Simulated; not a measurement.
Relative stability

The two ends of one reaction step of CH9BN2, singlet (PBE0-D4/def2-TZVP).

A:

| atom | x (Å) | y (Å) | z (Å) |
| --- | --- | --- | --- |
| B1 | -0.4718 | -0.7144 | 0.7173 |
| N2 | 0.4490 | -1.6471 | 0.0006 |
| H3 | -1.6071 | -0.6547 | 0.2751 |
| H4 | -0.4334 | -0.7878 | 1.9344 |
| H5 | 1.0703 | 0.8312 | 0.7706 |
| N6 | 0.1109 | 0.8282 | 0.4359 |
| C7 | 0.0778 | 1.2206 | -0.9764 |
| H8 | 0.0518 | -2.1731 | -0.7611 |
| H9 | 0.9782 | -2.2774 | 0.5814 |
| H10 | -0.4130 | 1.4834 | 1.0080 |
| H11 | -0.9608 | 1.2357 | -1.3049 |
| H12 | 0.6137 | 0.4570 | -1.5388 |
| H13 | 0.5344 | 2.1983 | -1.1421 |

B:

B1  (-0.497, -0.449, 0.638)
N2  (0.730, -1.576, 0.388)
H3  (-1.386, -0.862, -0.089)
H4  (-0.741, -0.575, 1.823)
H5  (1.538, -1.300, 0.937)
N6  (0.079, 0.872, 0.275)
C7  (-0.253, 1.487, -0.989)
H8  (1.007, -1.577, -0.589)
H9  (0.451, -2.517, 0.649)
H10  (0.079, 1.547, 1.021)
H11  (-1.302, 1.814, -1.069)
H12  (-0.086, 0.779, -1.807)
H13  (0.383, 2.356, -1.189)
(Å)

Computed with an electronic-structure code (basis: def2-TZVPP); correlated methods freeze the cores. B3LYP uses VWN-RPA correlation.

Problem. Which structure is lower at CCSD(T), and by how much? (To be estimated.)

Solution. By the calculation: A, by 0.196 eV (electronic energy, against the other). By their contacts, A is CH₉BN₂ ([CH3][NH2][BH2][NH2]) and B is CH₉BN₂ ([CH3][NH][BH2][NH3]).

All methods give the same order:

```csv
method,E(B) − E(A) (eV)
SPW92,0.186
PBE-D4,0.158
BLYP-D4,0.161
r2SCAN-D4,0.177
B97M-V,0.161
PBE0-D4,0.169
B3LYP-D4,0.170
r2SCAN0-D4,0.182
BHLYP-D4,0.180
CAM-B3LYP-D4,0.183
wB97X-V,0.186
wB97M-V,0.185
B2PLYP,0.174
PBE-QIDH,0.184
RPA on PBE,0.194
HF,0.164
MP2,0.198
CCSD,0.195
CCSD(T),0.196
```

No T1 diagnostic of these runs exceeds 0.010.

Labels in which every atom is bracketed show which atoms are joined, not bond orders.

For scale, one of the runs: CCSD(T)/def2-TZVPP, 250 basis functions, launched by `dft run in.yaml --threads 4 --pin off --events-out ev --progress --plain --max-ram 9574MiB`. Hardware: 4 CPU threads of an Arm Neoverse V1, shared host. Wall time 120 s; peak host memory 5.6 GiB.
